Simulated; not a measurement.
Reactions of `B[Si](B)(C)[SiH3]`.

Computed with an electronic-structure code on PBE0-D4/def2-TZVP structures; ΔE is electronic, products minus reactants. CBS: MP2 limit from def2 TZ/QZ plus the TZ coupled-cluster correction, frozen cores. This one scheme is used for every species, atoms too. Functionals use def2-TZVPP. No spin–orbit coupling; open shells (•) take unrestricted orbitals. Spin–orbit coupling would lower the free atoms: a little for B, C, Si. For Ge outer-core shells are correlated without core-valence functions, so the limit isn't a true one: a few kJ/mol of doubt a bond, and 10 to 20 or more in all where bonds break to atoms. Scalar relativity is left out up to krypton. Each species was taken in one conformer, which may not be the lowest. Close contacts that the SMILES don't draw, and that count in the energies: H···B 1.31 Å in `B[Si](B)(C)[SiH3]`; N···B 2.03 Å in `FB1C=NC1`; N···B 1.93 Å in `BB1C=NC1`; H···B 1.28 Å in `B[SiH2]CB[SiH3]`.

```csv
reaction,ωB97X-V (kJ/mol),HF/CBS(def2) (kJ/mol),CCSD/CBS(def2) (kJ/mol),ωB97M-V (kJ/mol)
`B[Si](B)(C)[SiH3]` → 2 B• + C• + 10 H• + 2 Si•,4959,3733,4856,4955
`B[Si](B)(C)[SiH3]` + `O[SiH2][GeH3]` → `BO[SiH2][GeH3]` + `B[SiH](C)[SiH3]`,-132,-266,-143,-117
`B[Si](B)(C)[SiH3]` + H–F → `B[Si](C)(F)[SiH3]` + BH₃,-115,-268,-123,-96
`B[Si](B)(C)[SiH3]` + `[OH][GeH2][F]` → `[BH2][GeH2][OH]` + `B[Si](C)(F)[SiH3]`,-24,-154,-44,-8
`B[Si](B)(C)[SiH3]` + `N[SiH3]` → `BN[SiH3]` + `B[SiH](C)[SiH3]`,-132,-259,-142,-117
`B[Si](B)(C)[SiH3]` + `FB1C=NC1` → `BB1C=NC1` + `B[Si](C)(F)[SiH3]`,32,-87,20,51
`B[Si](B)(C)[SiH3]` + `COC[SiH2]F` → `B[SiH2]COC` + `B[Si](C)(F)[SiH3]`,31,-96,22,53
`B[Si](B)(C)[SiH3]` + `OB1CO1` → `BOB1CO1` + `B[SiH](C)[SiH3]`,-108,-251,-121,-92
`B[Si](B)(C)[SiH3]` → `B[SiH](B)[SiH2]C`,14,-98,3,30
`B[Si](B)(C)[SiH3]` → `B[SiH2]CB[SiH3]`,-31,-61,-30,-28
```

**Question.** Give the CCSD(T)/CBS values in the same order. (Best estimate.)

**Answer.** The calculation gave: 4921, -121, -96, -19, -121, 42, 45, -98, 21, -23 kJ/mol.

Largest T1 diagnostic: 0.015, for `B[SiH](B)[SiH2]C`.

Wall times of runs on species here (2 to 15 atoms): PBE0-D4/def2-TZVPP single point (19 runs), 0.15 to 7 s each on 2 to 4 threads; wB97X-V/def2-TZVPP single point (19 runs), 0.4 to 14 s each on 2 to 4 threads; PBE0-D4/def2-TZVP relaxation (19 runs), 0.76 s to 3.1 min each on 2 to 4 threads; CCSD(T)/def2-TZVPP single point (19 runs), 0.25 s to 20 min each on 2 to 4 threads, plus one NVIDIA H100 GPU for one of the runs. They ran on various AMD EPYC, Arm Neoverse and Intel Xeon processors (where recorded). Some hosts and some GPUs were shared, so the times are rough. The program was a development build.
